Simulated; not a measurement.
Values are calculated unless marked as measured or tabulated.
Ra84+, 4 electrons, occupied as [He] 2s2.

Code: a radial shooting solver on a logarithmic mesh with Libxc functionals. Model: Dirac Kohn-Sham, LB94 model potential, spin-unpolarised, spherical densities, finite nucleus; Fermi nuclear charge, rms radius 5.7211 fm.

Energy parts (hartree):
| part | energy |
|---|---|
| kinetic | 14234.5048 |
| electron-nucleus | -25249.2859 |
| Hartree | 254.8273 |
(The LB94 potential has no energy functional, so no total or exchange-correlation energy is given.)

Orbitals (lengths in bohr, moments of r in powers of bohr; <r^-3> diverges for s and p1/2; r(max) is where P^2 peaks; r(90%) holds 90 % of the orbital's charge):
orbital  occ.  eigenvalue (hartree)  <r^-3>  r(90%)    r(max)  small-component weight
1s1/2       2             -4260.868       -  0.0267  0.008766                1.15e-01
2s1/2       2             -1070.151       -  0.0914   0.05062                2.89e-02

The highest occupied level is 2s1/2 at -29120 eV. The density falls to 0.001 e/bohr^3 at r = 0.24 bohr.

Run time: the run behind this needed 0.04 s of wall time on one thread (processor not recorded).
